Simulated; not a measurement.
Relaxation of Cu(NCMe)(N(SiH3)2) (C₂H₉CuN₂Si₂) with RKS r2SCAN-D4/def2-SVP.

```sh
$ dft run in.yaml --threads 4 --pin off --events-out ev --progress --plain --max-ram 4787MiB
```

```yaml
crystal:
  periodic: [false, false, false]
  atoms:
    - {symbol: Cu, position_ang: [0.004520, 0.008920, 0.148940]}
    - {symbol: N, position_ang: [0.006190, 0.009750, 1.876880]}
    - {symbol: C, position_ang: [-0.005560, -0.000620, 3.031650]}
    - {symbol: C, position_ang: [-0.017920, -0.011860, 4.457890]}
    - {symbol: H, position_ang: [-1.046230, -0.039580, 4.819910]}
    - {symbol: H, position_ang: [0.471490, 0.885960, 4.836260]}
    - {symbol: H, position_ang: [0.514540, -0.890800, 4.822390]}
    - {symbol: N, position_ang: [0.005640, 0.006340, -1.681590]}
    - {symbol: Si, position_ang: [0.028160, 1.469980, -2.598580]}
    - {symbol: Si, position_ang: [-0.012030, -1.460860, -2.592810]}
    - {symbol: H, position_ang: [1.219450, 1.556710, -3.455610]}
    - {symbol: H, position_ang: [0.039190, 2.598120, -1.652750]}
    - {symbol: H, position_ang: [-1.154890, 1.586710, -3.463450]}
    - {symbol: H, position_ang: [-1.190690, -1.543290, -3.467400]}
    - {symbol: H, position_ang: [-0.045360, -2.585120, -1.642900]}
    - {symbol: H, position_ang: [1.183480, -1.590370, -3.438820]}
basis:
  gaussian: {orbitals: def2-SVP}
hamiltonian: {xc: r2scan, dispersion: d4}
scf: {lower_state_search: "off"}
output: {orbitals: {seedname: orbitals}}
relax: {f_tol: 0.02, max_steps: 100}
```

Hardware: 4 threads of Arm Neoverse V2 on a shared host. Wall time 28 s.

Positions (Å) and forces (eV/Å) at steps 1, 2, 3, 4, 5, 7 of 7:

```xyz
16
step=1 energy=-65578.3271 eV
Cu    0.005    0.009    0.149    0.019    0.009   -1.523
N     0.006    0.010    1.877   -0.012   -0.003   -0.174
C    -0.006   -0.001    3.032    0.006    0.004    0.687
C    -0.018   -0.012    4.458   -0.009   -0.005    0.188
H    -1.046   -0.040    4.820   -0.322   -0.009    0.207
H     0.471    0.886    4.836    0.155    0.281    0.210
H     0.515   -0.891    4.822    0.168   -0.274    0.207
N     0.006    0.006   -1.682   -0.006   -0.001   -0.107
Si    0.028    1.470   -2.599   -0.012   -0.489    0.815
Si   -0.012   -1.461   -2.593    0.009    0.489    0.810
H     1.219    1.557   -3.456    0.462    0.162   -0.425
H     0.039    2.598   -1.653    0.008    0.554    0.189
H    -1.155    1.587   -3.463   -0.453    0.174   -0.428
H    -1.191   -1.543   -3.467   -0.457   -0.158   -0.432
H    -0.045   -2.585   -1.643   -0.013   -0.553    0.193
H     1.183   -1.590   -3.439    0.456   -0.178   -0.419
16
step=2 energy=-65578.4705 eV
Cu    0.006    0.009    0.123    0.014    0.007   -0.888
N     0.006    0.009    1.874   -0.023   -0.015    0.982
C    -0.006   -0.001    3.042    0.014    0.012   -0.390
C    -0.018   -0.012    4.481   -0.004   -0.003    0.088
H    -1.051   -0.040    4.854   -0.090   -0.002    0.047
H     0.474    0.890    4.869    0.044    0.079    0.049
H     0.517   -0.895    4.856    0.047   -0.077    0.048
N     0.006    0.006   -1.702   -0.003   -0.001   -0.218
Si    0.028    1.495   -2.587   -0.003   -0.139    0.199
Si   -0.012   -1.486   -2.581    0.003    0.139    0.196
H     1.222    1.626   -3.477    0.145    0.028   -0.079
H     0.040    2.671   -1.665    0.000    0.076    0.101
H    -1.156    1.656   -3.485   -0.143    0.031   -0.079
H    -1.193   -1.612   -3.489   -0.145   -0.027   -0.081
H    -0.046   -2.658   -1.654   -0.002   -0.075    0.101
H     1.184   -1.660   -3.461    0.144   -0.033   -0.076
16
step=3 energy=-65578.4925 eV
Cu    0.004    0.007    0.089   -0.005   -0.005   -0.463
N    -0.003    0.002    1.895    0.005    0.004   -0.516
C    -0.009   -0.003    3.056   -0.002   -0.002    0.508
C    -0.016   -0.010    4.502   -0.002   -0.002    0.091
H    -1.046   -0.037    4.889   -0.043    0.000   -0.054
H     0.476    0.891    4.898    0.021    0.038   -0.055
H     0.519   -0.890    4.889    0.023   -0.037   -0.054
N     0.004    0.006   -1.769   -0.001   -0.006    0.696
Si    0.028    1.504   -2.603    0.004    0.305   -0.093
Si   -0.012   -1.495   -2.599   -0.004   -0.298   -0.090
H     1.237    1.673   -3.482    0.000    0.005   -0.017
H     0.036    2.667   -1.651    0.000   -0.041    0.048
H    -1.165    1.702   -3.497    0.002    0.003   -0.017
H    -1.203   -1.656   -3.505    0.002   -0.003   -0.017
H    -0.051   -2.655   -1.646    0.001    0.042    0.049
H     1.199   -1.705   -3.466   -0.001   -0.005   -0.017
16
step=4 energy=-65578.5098 eV
Cu    0.003    0.006    0.065   -0.001   -0.001    0.122
N    -0.002    0.003    1.870   -0.002   -0.001   -0.050
C    -0.008   -0.003    3.035    0.003    0.001    0.003
C    -0.016   -0.010    4.481   -0.002   -0.001    0.045
H    -1.050   -0.037    4.861    0.010    0.001   -0.021
H     0.478    0.894    4.869   -0.004   -0.008   -0.022
H     0.521   -0.893    4.861   -0.005    0.009   -0.022
N     0.004    0.005   -1.756    0.001    0.000   -0.068
Si    0.028    1.515   -2.587    0.002    0.105   -0.027
Si   -0.012   -1.506   -2.584   -0.001   -0.104   -0.025
H     1.237    1.686   -3.469   -0.024    0.010    0.019
H     0.037    2.660   -1.613   -0.001   -0.033   -0.005
H    -1.165    1.716   -3.483    0.024    0.010    0.019
H    -1.204   -1.669   -3.491    0.024   -0.011    0.019
H    -0.050   -2.648   -1.607    0.000    0.032   -0.006
H     1.199   -1.719   -3.454   -0.025   -0.009    0.018
16
step=5 energy=-65578.5126 eV
Cu    0.003    0.005    0.059   -0.001   -0.001    0.084
N    -0.003    0.002    1.864   -0.001   -0.001   -0.032
C    -0.009   -0.003    3.029    0.001    0.001   -0.011
C    -0.016   -0.010    4.474    0.000    0.000    0.011
H    -1.050   -0.036    4.852    0.012    0.000   -0.008
H     0.479    0.896    4.860   -0.006   -0.010   -0.008
H     0.522   -0.893    4.852   -0.006    0.010   -0.008
N     0.004    0.005   -1.764    0.001    0.001   -0.111
Si    0.029    1.524   -2.583    0.000    0.019    0.010
Si   -0.012   -1.515   -2.581   -0.001   -0.019    0.010
H     1.237    1.708   -3.462   -0.014    0.002    0.014
H     0.037    2.656   -1.596   -0.001   -0.021    0.003
H    -1.164    1.737   -3.477    0.014    0.001    0.014
H    -1.203   -1.691   -3.486    0.014   -0.002    0.014
H    -0.050   -2.645   -1.592    0.000    0.021    0.003
H     1.198   -1.740   -3.448   -0.014   -0.001    0.014
16
step=7 energy=-65578.5153 eV
Cu    0.000    0.003    0.040    0.000    0.000   -0.001
N    -0.006    0.000    1.841    0.000    0.000    0.003
C    -0.010   -0.004    3.005    0.001    0.000   -0.002
C    -0.015   -0.009    4.451   -0.001    0.000   -0.001
H    -1.048   -0.035    4.830    0.000    0.000    0.000
H     0.480    0.897    4.834    0.000    0.000   -0.001
H     0.523   -0.892    4.829    0.000    0.000   -0.001
N     0.003    0.005   -1.788    0.000    0.000   -0.002
Si    0.029    1.539   -2.572    0.000    0.005    0.004
Si   -0.013   -1.530   -2.571    0.000   -0.005    0.005
H     1.240    1.751   -3.440    0.000    0.001    0.000
H     0.034    2.641   -1.551    0.000   -0.001   -0.001
H    -1.161    1.780   -3.460    0.000    0.001   -0.001
H    -1.204   -1.734   -3.468    0.000    0.000   -0.001
H    -0.050   -2.630   -1.549    0.000    0.000   -0.001
H     1.197   -1.781   -3.430    0.000    0.000   -0.001
```

The relaxation made no stability test and no search for a lower SCF solution.
